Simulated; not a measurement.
Valence configurations of Ac II (all share [Rn]). Calculated with a radial shooting solver on a logarithmic mesh with Libxc functionals: Dirac Kohn-Sham, BLYP, spin-unpolarised, spherical densities, finite nucleus; open shells are shared between the two j in proportion to 2j + 1; Fermi nuclear charge, rms radius 5.6697 fm. Energies are relative to 7s2; eigenvalues in eV.

valence          E (eV)  e(5f5/2)  e(5f7/2)  e(6d3/2)  e(6d5/2)  e(7p1/2)
7s2               0.000         -         -         -         -         -
6d1 7s1           1.203         -         -    -7.577    -7.126         -
5f0.5 7s1.5       1.655    -5.014    -4.605         -         -         -
5f0.5 6d1 7s0.5   3.118    -4.097    -3.711    -6.858    -6.455         -
7s1 7p1           3.696         -         -         -         -    -6.659
5f1 7s1           3.785    -3.800    -3.446         -         -         -
5f0.5 7s0.5 7p1   5.140    -6.112    -5.689         -         -    -6.322
5f1 7p1           7.096    -4.785    -4.413         -         -    -6.038
7p2               7.535         -         -         -         -    -7.194

NIST lists [Rn] 7s2 as the ground configuration; this level of theory agrees among the configurations tried. The energies are those of spherical spin-averaged densities, not of single terms.

Timing: 9 timed runs behind this took 0.23 to 0.29 s of wall time each (median 0.26 s), on one thread (processor not recorded).
